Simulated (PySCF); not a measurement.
## Magnetisability: `C[O][Cu]<-[S](C)C`, C3H9CuOS

Geometry:
| atom | x (Å) | y (Å) | z (Å) |
| --- | --- | --- | --- |
| Cu1 | 0.048 | 0.461 | -0.625 |
| S2 | 0.056 | 0.248 | 1.518 |
| C3 | 1.385 | -0.971 | 1.803 |
| C4 | -1.375 | -0.845 | 1.825 |
| H5 | 1.261 | -1.820 | 1.138 |
| H6 | 1.348 | -1.283 | 2.843 |
| H7 | 2.326 | -0.471 | 1.598 |
| H8 | -1.339 | -1.702 | 1.161 |
| H9 | -1.352 | -1.158 | 2.866 |
| H10 | -2.270 | -0.262 | 1.633 |
| O11 | 0.042 | 0.470 | -2.367 |
| C12 | -0.019 | 1.596 | -3.166 |
| H13 | -0.948 | 2.170 | -3.012 |
| H14 | 0.012 | 1.285 | -4.220 |
| H15 | 0.826 | 2.283 | -2.994 |

Theory: GIAO KT2/def2-SVP (def2-TZVP on Cu) magnetisability, rotational g tensor and spin-rotation constants, non-relativistic, gas phase (PySCF 2.14.0). Geometry: GFN2-xTB.

Q: What are the magnetisability and the molar susceptibility?

A: Isotropic -1325 × 10⁻³⁰ J/T², or -79.8 × 10⁻⁶ cm³/mol; principal values -1486, -1255, -1233 × 10⁻³⁰ J/T², anisotropy 243 × 10⁻³⁰ J/T² (root of half the summed squared differences of the principal values). The susceptibility is in cgs units.

Q: Split it along the inertial axes a, b, c into diamagnetic and paramagnetic parts about the centre of mass, with the quadrupole moment.

A: 
| axis | χ (10⁻⁶ cm³/mol) | diamagnetic (10⁻⁶ cm³/mol) | paramagnetic (10⁻⁶ cm³/mol) | summed x² of all electrons (Å²) | quadrupole Θ (D Å) |
| --- | --- | --- | --- | --- | --- |
| a | -87.4 | -338.8 | 251.3 | 296.8 | +0.34 |
| b | -75.6 | -1376.1 | 1300.4 | 52.3 | +3.88 |
| c | -76.3 | -1481.0 | 1404.7 | 27.6 | -4.22 |

Anisotropies 2χaa − χbb − χcc = -23.0 and 2χbb − χaa − χcc = +12.5 × 10⁻⁶ cm³/mol. Θ is traceless in Buckingham's convention.

Q: And the rotational g tensor?

A: 
| axis | rotational constant (GHz) | g | nuclear part | electronic part |
| --- | --- | --- | --- | --- |
| a | 5.5211 | -0.0085 | 0.6434 | -0.6519 |
| b | 0.9641 | -0.0078 | 0.5812 | -0.5890 |
| c | 0.8973 | -0.0050 | 0.5872 | -0.5922 |

Asymmetric top; isotopes 12C, 63Cu, 1H, 16O, 32S; no vibrational averaging.

Timing: the PySCF run behind this (15 atoms in its input) took 59 s (wall time) on one thread of AMD EPYC 7R43, with a peak memory of 1.1 GiB. The host was shared with other jobs.
